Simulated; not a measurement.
Reactions of `C[N]([GeH3])[Si](C)(C)C`.

Program: an electronic-structure code. Geometries: PBE0-D4/def2-TZVP. ΔE: electronic, gas phase. CCSD(T)/CBS is the MP2 limit (def2-TZVPP, def2-QZVPP) plus CCSD(T) − MP2 in def2-TZVPP, frozen cores. This one scheme is used for every species. DFT in def2-TZVPP. For Ge, Li, Ti outer-core shells are correlated without core-valence functions, which leaves a few kJ/mol of doubt a bond. Scalar relativity is left out up to krypton. Each species was taken in one conformer, which may not be the lowest.

| reaction | CCSD(T)/CBS(def2) (kcal/mol) |
| --- | --- |
| `C[N]([GeH3])[Si](C)(C)C` → `C[N](C)[GeH3]` + `C[Si]C` | 87.9 |
| `C[N]([GeH3])[Si](C)(C)C` → `CC[N]([GeH3])[SiH](C)C` | ? |
| `C[N]([GeH3])[Si](C)(C)C` → `CC(C)(C)[N]([SiH3])[GeH3]` | 26.9 |
| `C[N]([GeH3])[Si](C)(C)C` + `BN[SiH2]C` → `BN([SiH2]C)[Si](C)(C)C` + `C[NH][GeH3]` | ? |
| `C[N]([GeH3])[Si](C)(C)C` + `[F][Ti]([F])([F])[O][SiH3]` → `C[Si](C)(C)[O][Ti]([F])([F])[F]` + `C[N]([SiH3])[GeH3]` | -4.5 |
| `C[N]([GeH3])[Si](C)(C)C` + `BNCC` → `BN(CC)[Si](C)(C)C` + `C[NH][GeH3]` | 4.5 |
| `C[N]([GeH3])[Si](C)(C)C` + `[Li][O]C` → `[Li][O][Si](C)(C)C` + `C[N](C)[GeH3]` | -24.7 |
| `C[N]([GeH3])[Si](C)(C)C` + `C[O][Zn][CH3]` → `[CH3][Zn][O][Si](C)(C)C` + `C[N](C)[GeH3]` | ? |
| `C[N]([GeH3])[Si](C)(C)C` + `B[SiH](O)F` → `B[Si](C)(C)C` + `C[N]([GeH3])[SiH](O)F` | -5.8 |
| `C[N]([GeH3])[Si](C)(C)C` + PH₃ → `C[Si](C)(C)P` + `C[NH][GeH3]` | 10.1 |

Problem. Fill in the missing values. (Best estimate.)

Solution. The program gave: `C[N]([GeH3])[Si](C)(C)C` → `CC[N]([GeH3])[SiH](C)C`: +8.6 kcal/mol; `C[N]([GeH3])[Si](C)(C)C` + `BN[SiH2]C` → `BN([SiH2]C)[Si](C)(C)C` + `C[NH][GeH3]`: +1.8 kcal/mol; `C[N]([GeH3])[Si](C)(C)C` + `C[O][Zn][CH3]` → `[CH3][Zn][O][Si](C)(C)C` + `C[N](C)[GeH3]`: -24.5 kcal/mol.

Largest T1 diagnostic: 0.022, for `[F][Ti]([F])([F])[O][SiH3]`.

Wall-clock times of runs on species here (4 to 24 atoms): PBE0-D4/def2-TZVPP single point (22 runs), 0.65 to 24 s each on 2 to 5 threads, plus one NVIDIA H100 GPU for 9 of the runs; PBE0-D4/def2-TZVP vibrational analysis (14 runs), 8.5 s to 9.5 min each on 2 to 4 threads, plus one NVIDIA H100 GPU for 2 of the runs. They ran on various AMD EPYC and Arm Neoverse processors (where recorded). Some hosts and some GPUs were shared, and the program was a development build.
